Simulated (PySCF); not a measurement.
Members of one series of related molecules.

All values: wB97X-D/def2-SVPD (PySCF) at PBE0-D3(BJ)/def2-SVP geometries, gas phase, one conformer each. Core orbitals are frozen in the response; Δα² is half the sum of the squared differences of the principal polarisabilities.

Question: Rank by HOMO energy, highest first.
A. `C=N[SiH](OC)OC`
B. `CO[SiH](NC=O)OC`
C. `CO[SiH](OC)C(F)(F)F`
D. `B[SiH](OC)OC`
E. `C/N=C/[SiH](OC)OC`
F. `CO[SiH](OC)C(C)=O`

Answer: F (-8.73 eV), E (-8.99 eV), A (-9.13 eV), D (-9.50 eV), B (-9.80 eV), C (-10.47 eV).

Question: Rank by mean static polarisability, highest first.
A. `CO[SiH](OC)C(Cl)(Cl)Cl`
B. `C/N=C/[SiH](OC)OC`
C. `CO[SiH](OC)C1CCC1`
D. `CO[SiH](OC)c1ccco1`
E. `CO[SiH](OC)C(F)(F)F`
F. `CO[SiH](NC=O)OC`

Answer: A (15.95 Å³), D (15.44 Å³), C (15.09 Å³), B (13.51 Å³), F (11.70 Å³), E (10.59 Å³).

Question: Rank by polarisability anisotropy Δα, highest first.
A. `[CH3:1][O:2][SiH:3]([O:4][CH3:5])[C:6]([Cl:7])([Cl:8])[Cl:9]` with C1–O2–Si3–O4 -170°, O2–Si3–O4–C5 57°
B. `[CH3:1][O:2][SiH:3]([O:4][CH3:5])[c:6]1[cH:7][cH:8][cH:9][o:10]1` with C1–O2–Si3–O4 -53°, O2–Si3–O4–C5 173°, O2–Si3–C6–C7 2°
C. `[CH3:1]/[N:2]=[CH:3]/[SiH:4]([O:5][CH3:6])[O:7][CH3:8]` with N2–C3–Si4–O5 57°, C3–Si4–O5–C6 -70°, C3–Si4–O7–C8 -179°
D. `[CH2:1]=[N:2][SiH:3]([O:4][CH3:5])[O:6][CH3:7]` with C1–N2–Si3–O4 -120°, N2–Si3–O4–C5 -63°, N2–Si3–O6–C7 -171°
E. `[CH3:1][O:2][SiH:3]([O:4][CH3:5])[C:6]([F:7])([F:8])[F:9]` with C1–O2–Si3–O4 169°, O2–Si3–O4–C5 -55°
F. `[CH3:1][O:2][SiH:3]([O:4][CH3:5])[CH:6]1[CH2:7][CH2:8][CH2:9]1` with C1–O2–Si3–O4 -54°, O2–Si3–O4–C5 172°, O2–Si3–C6–C7 -46°, Si3–C6–C7–C8 138°, C6–C7–C8–C9 -18°, C7–C8–C9–C6 18°, Si3–C6–C9–C8 -140°

Answer: B (6.19 Å³), C (4.99 Å³), D (3.14 Å³), F (2.55 Å³), A (2.27 Å³), E (1.73 Å³).

All values together:

```json
{"SMILES": "B[SiH](OC)OC", "formula": "C2H9BO2Si", "μ (D)": "1.29", "HOMO (eV)": "-9.50", "LUMO (eV)": "-0.53", "α (Å³)": "10.89", "Δα (Å³)": "2.46", "electrons": "56", "α per electron (Å³)": "0.194", "ΔSCF removal energy (eV)": "9.72"}
{"SMILES": "CO[SiH](OC)C(C)=O", "formula": "C4H10O3Si", "μ (D)": "2.13", "HOMO (eV)": "-8.73", "LUMO (eV)": "0.57", "α (Å³)": "12.48", "Δα (Å³)": "3.12", "electrons": "72", "α per electron (Å³)": "0.173", "ΔSCF removal energy (eV)": "8.96"}
{"SMILES": "CO[SiH](OC)C1CC1", "formula": "C5H12O2Si", "μ (D)": "1.02", "HOMO (eV)": "-9.62", "LUMO (eV)": "2.29", "α (Å³)": "13.38", "Δα (Å³)": "2.29", "electrons": "72", "α per electron (Å³)": "0.186", "ΔSCF removal energy (eV)": "9.73"}
{"SMILES": "CO[SiH](C=O)OC", "formula": "C3H8O3Si", "μ (D)": "2.38", "HOMO (eV)": "-8.93", "LUMO (eV)": "0.13", "α (Å³)": "10.64", "Δα (Å³)": "2.85", "electrons": "64", "α per electron (Å³)": "0.166", "ΔSCF removal energy (eV)": "9.35"}
{"SMILES": "CO[SiH](OC)C(F)(F)F", "formula": "C3H7F3O2Si", "μ (D)": "3.42", "HOMO (eV)": "-10.47", "LUMO (eV)": "1.95", "α (Å³)": "10.59", "Δα (Å³)": "1.73", "electrons": "82", "α per electron (Å³)": "0.129", "ΔSCF removal energy (eV)": "10.70"}
{"SMILES": "CO[SiH](NC=O)OC", "formula": "C3H9NO3Si", "μ (D)": "2.23", "HOMO (eV)": "-9.80", "LUMO (eV)": "1.78", "α (Å³)": "11.70", "Δα (Å³)": "3.46", "electrons": "72", "α per electron (Å³)": "0.163", "ΔSCF removal energy (eV)": "–"}
{"SMILES": "C/N=C/[SiH](OC)OC", "formula": "C4H11NO2Si", "μ (D)": "0.60", "HOMO (eV)": "-8.99", "LUMO (eV)": "0.87", "α (Å³)": "13.51", "Δα (Å³)": "4.99", "electrons": "72", "α per electron (Å³)": "0.188", "ΔSCF removal energy (eV)": "9.17"}
{"SMILES": "CO[SiH](OC)C(Cl)(Cl)Cl", "formula": "C3H7Cl3O2Si", "μ (D)": "1.46", "HOMO (eV)": "-10.04", "LUMO (eV)": "0.80", "α (Å³)": "15.95", "Δα (Å³)": "2.27", "electrons": "106", "α per electron (Å³)": "0.150", "ΔSCF removal energy (eV)": "10.12"}
{"SMILES": "CO[SiH](OC)c1ccco1", "formula": "C6H10O3Si", "μ (D)": "0.53", "HOMO (eV)": "-8.56", "LUMO (eV)": "1.43", "α (Å³)": "15.44", "Δα (Å³)": "6.19", "electrons": "84", "α per electron (Å³)": "0.184", "ΔSCF removal energy (eV)": "8.69"}
{"SMILES": "CO[SiH](OC)C1CCC1", "formula": "C6H14O2Si", "μ (D)": "1.05", "HOMO (eV)": "-9.33", "LUMO (eV)": "2.22", "α (Å³)": "15.09", "Δα (Å³)": "2.55", "electrons": "80", "α per electron (Å³)": "0.189", "ΔSCF removal energy (eV)": "9.39"}
{"SMILES": "C=N[SiH](OC)OC", "formula": "C3H9NO2Si", "μ (D)": "0.56", "HOMO (eV)": "-9.13", "LUMO (eV)": "0.90", "α (Å³)": "11.35", "Δα (Å³)": "3.14", "electrons": "64", "α per electron (Å³)": "0.177", "ΔSCF removal energy (eV)": "9.43"}
```

Conformers: `[BH2:1][SiH:2]([O:3][CH3:4])[O:5][CH3:6]` with H–B1–Si2–O3 155° and -28°, B1–Si2–O3–C4 -174°, B1–Si2–O5–C6 -78°; `[CH3:1][O:2][SiH:3]([O:4][CH3:5])[C:6]([CH3:7])=[O:8]` with C1–O2–Si3–O4 174°, O2–Si3–O4–C5 -58°, O2–Si3–C6–C7 -121°; `[CH3:1][O:2][SiH:3]([O:4][CH3:5])[CH:6]1[CH2:7][CH2:8]1` with C1–O2–Si3–O4 -54°, O2–Si3–O4–C5 164°, O2–Si3–C6–C7 -32°; `[CH3:1][O:2][SiH:3]([CH:4]=[O:5])[O:6][CH3:7]` with C1–O2–Si3–C4 178°, O2–Si3–C4–O5 -173°, O2–Si3–O6–C7 -172°; `[CH3:1][O:2][SiH:3]([O:4][CH3:5])[C:6]([F:7])([F:8])[F:9]` with C1–O2–Si3–O4 169°, O2–Si3–O4–C5 -55°; `[CH3:1][O:2][SiH:3]([NH:4][CH:5]=[O:6])[O:7][CH3:8]` with C1–O2–Si3–N4 -170°, O2–Si3–N4–C5 179°, Si3–N4–C5–O6 -2°, O2–Si3–O7–C8 161°; `[CH3:1]/[N:2]=[CH:3]/[SiH:4]([O:5][CH3:6])[O:7][CH3:8]` with N2–C3–Si4–O5 57°, C3–Si4–O5–C6 -70°, C3–Si4–O7–C8 -179°; `[CH3:1][O:2][SiH:3]([O:4][CH3:5])[C:6]([Cl:7])([Cl:8])[Cl:9]` with C1–O2–Si3–O4 -170°, O2–Si3–O4–C5 57°; `[CH3:1][O:2][SiH:3]([O:4][CH3:5])[c:6]1[cH:7][cH:8][cH:9][o:10]1` with C1–O2–Si3–O4 -53°, O2–Si3–O4–C5 173°, O2–Si3–C6–C7 2°; `[CH3:1][O:2][SiH:3]([O:4][CH3:5])[CH:6]1[CH2:7][CH2:8][CH2:9]1` with C1–O2–Si3–O4 -54°, O2–Si3–O4–C5 172°, O2–Si3–C6–C7 -46°, Si3–C6–C7–C8 138°, C6–C7–C8–C9 -18°, C7–C8–C9–C6 18°, Si3–C6–C9–C8 -140°; `[CH2:1]=[N:2][SiH:3]([O:4][CH3:5])[O:6][CH3:7]` with C1–N2–Si3–O4 -120°, N2–Si3–O4–C5 -63°, N2–Si3–O6–C7 -171°.

A dash marks a removal energy that wasn't run or isn't settled.

By how much does the ΔSCF value exceed −ε(HOMO) over the species that have both?

By 0.06 to 0.42 eV, 0.20 eV on average, over 10 species.

Time and hardware: 11 timed runs behind this (TDDFT wB97X-D/def2-SVPD; inputs of 15 to 23 atoms) took 96 s to 14 min of wall time each (median 5.6 min), on one thread of various Arm Neoverse processors. The hosts were shared, so the times are rough.
